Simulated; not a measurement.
Reaction (substitution at a C–B bond): `OBCO` + H–F → `OCF` + `BO`

Computed with an electronic-structure code on PBE0-D4/def2-TZVP structures; ΔE is electronic, products minus reactants. CBS: MP2 limit from def2 TZ/QZ plus the TZ coupled-cluster correction, frozen cores. This one scheme is used for every species. DFT in def2-TZVPP. HSE06 is defined as in plane-wave codes. One conformer a species, not always the lowest.

| level | ΔE (kJ/mol) |
| --- | --- |
| BHLYP-D4 | 39.9 |
| CAM-B3LYP-D4 | 39.2 |
| ωB97X-V | 39.4 |
| PBE0 | 45.5 |
| r2SCANh | 43.9 |
| HSE06 | 45.6 |
| RPA@PBE/def2-TZVPP | 37.1 |
| CCSD/CBS(def2) | 52.5 |

What does CCSD(T)/CBS give? (An estimate is asked.)

The program gave: +53.8 kJ/mol. The listed levels differ from it by -13.9, -14.6, -14.4, -8.3, -9.9, -8.2, -16.7, -1.3 kJ/mol.

Largest T1 diagnostic among the species: 0.014.

From BLYP to BHLYP (50 % exact exchange), in def2-TZVPP and without D4, ΔE moves by +4.9 kJ/mol. In def2-TZVPP, CCSD(T) changes the Hartree–Fock value by +23.7 kJ/mol (the triples alone add +1.3 kJ/mol) and MP2 changes it by +30.5 kJ/mol. The D4 term adds +5.7 kJ/mol with B3LYP and +3.0 kJ/mol with PBE0; it sums over pairs of atoms, weighted by their polarisabilities, and B3LYP, whose exchange is more repulsive, gets the larger term.

B3LYP here is the variant with VWN-RPA as its local correlation; programs differ in this.

CCSD(T)/CBS has its own doubt, a few kJ/mol and more with outer-core shells, so smaller differences from it don't rank the levels.

Wall times of runs on species here (2 to 9 atoms): PBE0-D4/def2-TZVPP single point (4 runs), 0.15 to 1.9 s each; CAM-B3LYP-D4/def2-TZVPP single point (4 runs), 0.2 to 2.2 s each; CCSD(T)/def2-TZVPP single point (4 runs), 0.25 to 48 s each; PBE0-D4/def2-TZVP vibrational analysis (4 runs), 1.2 to 75 s each. They ran on 2 threads of Arm Neoverse V2 (where recorded). Some hosts were shared, and the program was a development build.
